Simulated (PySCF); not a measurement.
# Deuteron quadrupole couplings in (HGaNMe)3 ring

(HGaNMe)3 ring, C₃H₁₂Ga₃N₃.
Z-matrix (Å and degrees, PBE0-D3(BJ)/def2-SVP geometry), rows numbered from 1:
```
Ga
H   1  1.5632
N   1  1.8384  2  121.25
C   3  1.4569  1  118.87  2    -4.25
Ga  3  1.8388  1  122.43  2   174.93
H   5  1.5635  3  121.09  1  -175.20
N   5  1.8391  3  117.61  1     2.76
C   7  1.4570  5  118.79  3   178.90
Ga  7  1.8381  5  122.30  3    -2.34
H   9  1.5635  7  121.12  5  -175.70
N   1  1.8383  2  121.23  3   178.01
C  11  1.4567  1  118.92  2     4.14
H   4  1.1062  3  112.74  1   -91.30
H   4  1.1042  3  112.04  1    28.86
H   4  1.1041  3  112.09  1   148.48
H   8  1.1045  7  112.13  5    31.48
H   8  1.1040  7  112.02  5   151.07
H   8  1.1062  7  112.73  5   -88.76
H  12  1.1044 11  112.04  1   -28.70
H  12  1.1042 11  112.09  1  -148.27
H  12  1.1062 11  112.74  1    91.48
```

Level: PBE0/pcSseg-1 (pcSseg-2 on Ga) (PySCF, non-relativistic); Q(2H) = 0.00286 b; rigid geometry, the same for H and D, with no vibrational averaging.

Q: What are Vzz, η and χzz (234.96 MHz × Q × Vzz) at all hydrogens?

A: 
```json
{"atom": "H2", "bonded to": "Ga1", "bond length (Å)": "1.563", "Vzz (au)": "0.1166", "η": "0.03", "χzz (kHz)": "78"}
{"atom": "H6", "bonded to": "Ga5", "bond length (Å)": "1.564", "Vzz (au)": "0.1165", "η": "0.03", "χzz (kHz)": "78"}
{"atom": "H10", "bonded to": "Ga9", "bond length (Å)": "1.564", "Vzz (au)": "0.1165", "η": "0.03", "χzz (kHz)": "78"}
{"atom": "H13", "bonded to": "C4", "bond length (Å)": "1.106", "Vzz (au)": "0.2790", "η": "0.04", "χzz (kHz)": "187"}
{"atom": "H14", "bonded to": "C4", "bond length (Å)": "1.104", "Vzz (au)": "0.2813", "η": "0.07", "χzz (kHz)": "189"}
{"atom": "H15", "bonded to": "C4", "bond length (Å)": "1.104", "Vzz (au)": "0.2815", "η": "0.07", "χzz (kHz)": "189"}
{"atom": "H16", "bonded to": "C8", "bond length (Å)": "1.104", "Vzz (au)": "0.2810", "η": "0.07", "χzz (kHz)": "189"}
{"atom": "H17", "bonded to": "C8", "bond length (Å)": "1.104", "Vzz (au)": "0.2816", "η": "0.07", "χzz (kHz)": "189"}
{"atom": "H18", "bonded to": "C8", "bond length (Å)": "1.106", "Vzz (au)": "0.2790", "η": "0.04", "χzz (kHz)": "187"}
{"atom": "H19", "bonded to": "C12", "bond length (Å)": "1.104", "Vzz (au)": "0.2811", "η": "0.07", "χzz (kHz)": "189"}
{"atom": "H20", "bonded to": "C12", "bond length (Å)": "1.104", "Vzz (au)": "0.2815", "η": "0.07", "χzz (kHz)": "189"}
{"atom": "H21", "bonded to": "C12", "bond length (Å)": "1.106", "Vzz (au)": "0.2791", "η": "0.04", "χzz (kHz)": "188"}
```

Q: Average by the element that carries the hydrogen.

A: on Ga: 78 kHz over 3 positions, mean bond length 1.563 Å; on C: 189 kHz over 9 positions, mean bond length 1.105 Å.

Q: A static deuteron (I = 1) shows a doublet split by (3/2)χ, (3/4)χ(1 + η) and (3/4)χ(1 − η) with the field along z, y and x of the gradient. What are these for H15?

A: With |χ| = 189.2 kHz and η = 0.068: 284, 152 and 132 kHz, to first order and without motion.

One conformer (not necessarily the lowest) at the PBE0-D3(BJ)/def2-SVP geometry, without solvent, vibrations or thermal averaging. The calculation is non-relativistic, for gallium too. The basis is small and wasn't made for field gradients, so the couplings can be 20 % off.

Time and hardware: the PBE0/pcSseg-1 Ga:pcSseg-2 NMR shielding run behind this (21 atoms in its input) took 2.6 min of wall time on 2 threads of Intel Xeon Platinum 8259CL, with a peak memory of 2.8 GiB. The host was shared with other jobs.
